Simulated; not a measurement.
trans-Ti(THF)2Br4 (C8H16Br4O2Ti), relaxed as a singlet with RKS PBE-D4/def2-SVP, starting from the GFN2-xTB geometry. Force threshold 0.03 eV/Å.

Start:

```csv
atom,x (Å),y (Å),z (Å)
Br1,2.2268,0.5137,0.9923
Br2,-2.2204,-0.5252,-1.0012
Br3,-0.4027,2.4248,-0.3658
Br4,0.3953,-2.4331,0.3839
C5,-0.4455,1.0526,2.8597
C6,-1.5649,1.0221,3.8923
C7,-2.0152,-0.4318,3.7935
C8,-1.9605,-0.6517,2.2876
C9,2.1572,-0.6854,-2.0936
C10,2.2191,-0.8732,-3.6040
C11,1.3694,0.3006,-4.0802
C12,0.2409,0.2762,-3.0581
O13,-0.8441,0.1366,1.8126
O14,0.8442,-0.1455,-1.8122
Ti15,0.0017,-0.0055,0.0007
H16,-0.2880,2.0473,2.4262
H17,0.4964,0.6905,3.2969
H18,-1.2110,1.3003,4.8813
H19,-2.3740,1.6933,3.5996
H20,-1.3056,-1.0868,4.3016
H21,-3.0106,-0.6059,4.1927
H22,-1.8031,-1.7008,2.0110
H23,-2.8778,-0.2799,1.8078
H24,2.2873,-1.6218,-1.5381
H25,2.9106,0.0442,-1.7624
H26,3.2406,-0.8474,-3.9735
H27,1.7581,-1.8196,-3.8915
H28,1.9311,1.2334,-4.0070
H29,0.9997,0.1850,-5.0953
H30,-0.2318,1.2548,-2.9154
H31,-0.5235,-0.4619,-3.3414
```

(1) Estimate the energy that the relaxation releases and the steps that it takes.

(2) Does the start keep its bonding and symmetry?

(3) Predict the relaxed structure.

Results:

(1) 22.7 kJ/mol, in 7 steps; 22 s on 2 threads of AMD EPYC 7R13 on a shared host and a share (18 GiB) of an NVIDIA H100 80GB HBM3. The force fell under the threshold at step 5, but the optimiser went on. No frequencies were taken in this run, so the end may be a saddle point.

(2) By distances, no bond broke or formed. The bond that changes most is O14–Ti15, from 2.00 to 2.08 Å (atoms count from 1). Point group C2 at the start, D2 at the end, both within 0.05 Å.

(3) 
```xyz
31

Br    2.2095    0.5003    0.9862
Br   -2.2083   -0.5029   -0.9948
Br   -0.3891    2.4222   -0.3658
Br    0.3842   -2.4240    0.3718
C    -0.5247    1.1440    2.8949
C    -1.6333    1.0429    3.9329
C    -2.0033   -0.4458    3.8735
C    -1.9383   -0.7373    2.3813
C     2.1680   -0.7852   -2.1568
C     2.2159   -0.9125   -3.6728
C     1.4281    0.3230   -4.1305
C     0.2901    0.3739   -3.1215
O    -0.8793    0.1449    1.8828
O     0.8767   -0.1475   -1.8837
Ti   -0.0013   -0.0013   -0.0003
H    -0.4498    2.1194    2.3760
H     0.4759    0.8677    3.2892
H    -1.2919    1.3723    4.9335
H    -2.4991    1.6729    3.6403
H    -1.2562   -1.0566    4.4221
H    -3.0034   -0.6681    4.2936
H    -1.6511   -1.7728    2.1133
H    -2.8691   -0.4692    1.8381
H     2.1813   -1.7428   -1.6008
H     2.9543   -0.1183   -1.7444
H     3.2562   -0.9366   -4.0513
H     1.7085   -1.8433   -4.0017
H     2.0549    1.2361   -4.0560
H     1.0543    0.2470   -5.1701
H    -0.0976    1.3863   -2.8956
H    -0.5621   -0.2885   -3.3834
```
Bond lengths: 6 × C–C 1.52 to 1.54 Å; 4 × C–O 1.47 Å; 4 × Br–Ti 2.47 to 2.48 Å; 2 × O–Ti 2.08 Å; 16 × C–H 1.11 Å.
